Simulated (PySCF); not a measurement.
Input of a run (PBE0-D3(BJ)/def2-SVP geometry optimisation, gas phase, def2 core potentials past Kr (PySCF 2.14.0)), started from GFN2-xTB:
```
{"job": {"xc": "PBE0", "basis": "def2-SVP", "d3": "d3bj", "grid": 1, "maxiter": 30, "shake": 0.01, "kind": "geom"}, "charge": 0, "multiplicity": 1}
C      1.539970     2.307890     0.175220
C      1.269270     1.208730    -0.197500
Si     0.822140    -0.527900    -0.692500
Te     1.827070    -2.097570     1.008680
Si    -1.441650    -0.734620    -0.892390
N     -2.056290     0.091040     0.504290
H      1.754500     3.314110     0.475060
H      1.589450    -0.691880    -1.954140
H      3.326880    -1.669880     0.605410
H     -1.917080    -0.205400    -2.162190
H     -1.969730    -2.094880    -0.746090
H     -1.664890     0.987300     0.755630
H     -3.073810     0.096180     0.665200
```

Output (energies in Eh, forces in Eh/bohr):
```
step   0  E = -981.48138331  max force = 0.060264
step   1  E = -981.48910408  max force = 0.006132
step   2  E = -981.48949258  max force = 0.003893
step   3  E = -981.48963505  max force = 0.002129
step   4  E = -981.48976668  max force = 0.000870
step   5  E = -981.48983006  max force = 0.001096
step   6  E = -981.48988715  max force = 0.001456
step   7  E = -981.48996636  max force = 0.001565
step   8  E = -981.49010605  max force = 0.001793
step   9  E = -981.49033245  max force = 0.002709
step  10  E = -981.48987916  max force = 0.004871
step  11  E = -981.49083349  max force = 0.001990
step  12  E = -981.49099466  max force = 0.001188
step  13  E = -981.49129299  max force = 0.001344
step  14  E = -981.49137628  max force = 0.001389
step  15  E = -981.49146229  max force = 0.000842
step  16  E = -981.49152130  max force = 0.000457
step  17  E = -981.49153788  max force = 0.000474
step  18  E = -981.49155456  max force = 0.000438
step  19  E = -981.49155776  max force = 0.000181
optimisation converged
```

Problem. Summarise the run.

Solution. The energy falls by 6.4 kcal/mol over 20 energy and gradient evaluations, the largest force component goes from 0.0603 to 1.8e-04 Eh/bohr, and the atoms move by 0.756 Å rms after alignment. The bond that changes most is Si3–Si5 (SiH silicon to SiH2 silicon), which lengthens by 0.065 Å. Bonds longer at the end by more than 0.005 Å: 8 of 12; shorter: 3. Among the angles that change most is Te4–Si3–Si5, from 113.4° to 99.4°. Among the dihedrals that turn most is H8–Si3–Si5–H11, from 89° to 34°. The energy rose by more than 1e-6 Eh at step 10. The first step brought 76 % of the lowering.

Problem. What are the final bond lengths?

Solution. C1≡C2 1.218 Å, C2–Si3 1.833 Å, Si3–Te4 2.509 Å, Si3–Si5 2.347 Å, Si5–N6 1.741 Å, C1–H7 1.076 Å, Si3–H8 1.493 Å, Te4–H9 1.671 Å, Si5–H10 1.501 Å, Si5–H11 1.494 Å, N6–H12 1.015 Å, N6–H13 1.015 Å. Numbering counts from 1 in the input's order; the species is `C#C[Si@@H]([TeH])[SiH2]N`.

The run used 139 basis functions and 146 SCF cycles in all. Hardware: an AMD EPYC 7B13 with one thread, on a shared host. Cost: 2.8 min wall, 0.56 GiB resident at most.

Not checked by PBE0-D3(BJ)/def2-SVP frequencies. One conformer, not necessarily the lowest.
